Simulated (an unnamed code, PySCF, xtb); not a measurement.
Energy difference 2 R1 → P1, each structure at its B3LYP-D3(BJ)/def2-SVP stationary point, reached from a drawn start (curvature not checked).
P1: C16H10F6O2 (SMILES FC1(F)C(F)(F)C(F)(Oc2ccccc2)C1(F)Oc1ccccc1), charge 0, multiplicity 1.
R1, C8H5F3O (SMILES FC(F)=C(F)Oc1ccccc1) (charge 0, multiplicity 1):
```csv
atom,x (Å),y (Å),z (Å)
F,2.6627,1.8300,-1.5210
C,2.9705,1.2351,-0.3883
F,3.9469,1.8372,0.2578
C,2.3665,0.1268,0.0440
F,2.7090,-0.4185,1.2166
O,1.4337,-0.5225,-0.6613
C,0.1009,-0.4318,-0.2714
C,-0.8320,-0.9690,-1.1593
C,-2.1884,-0.9109,-0.8386
C,-2.6084,-0.3211,0.3584
C,-1.6596,0.2065,1.2370
C,-0.2960,0.1518,0.9329
H,-0.4784,-1.4180,-2.0888
H,-2.9226,-1.3271,-1.5323
H,-3.6709,-0.2759,0.6058
H,-1.9774,0.6624,2.1776
H,0.4434,0.5451,1.6311
```

```
level                     reaction energy (kJ/mol)
------------------------  ------------------------
GFN1-xTB                                    -178.2
GFN2-xTB                                    -164.0
HF/cc-pVDZ                                  -195.6
HF/cc-pVTZ                                  -177.3
PBE/def2-TZVPP                              -147.8
PBE-D4/def2-TZVPP                           -174.6
r2SCAN/def2-TZVPP                           -190.5
r2SCAN-D3(BJ)/def2-TZVPP                    -199.5
B3LYP/def2-TZVPP                            -132.2
B3LYP-D3(BJ)/def2-TZVPP                     -165.3
B3LYP-D4/def2-TZVPP                         -172.3
PBE0/def2-TZVPP                             -179.6
PBE0-D3(BJ)/def2-TZVPP                      -199.2
PBE0-D4/def2-TZVPP                          -203.8
wB97X-V/def2-TZVPP                          -227.6
wB97M-V/def2-TZVPP                          -214.0
MP2/cc-pVDZ                                 -233.0
MP2/cc-pVTZ                                 -226.6
SCS-MP2/cc-pVDZ                             -217.9
SCS-MP2/cc-pVTZ                             -209.1
```

P less R. No zero-point or thermal terms. One arrangement of each flexible species, with no search for the lowest.

Frozen-core correlation throughout.

The values were computed with the unnamed code with Gaussian orbitals; PySCF for the D3/D4 terms; xtb for the GFN methods. No computed number here is a measurement.
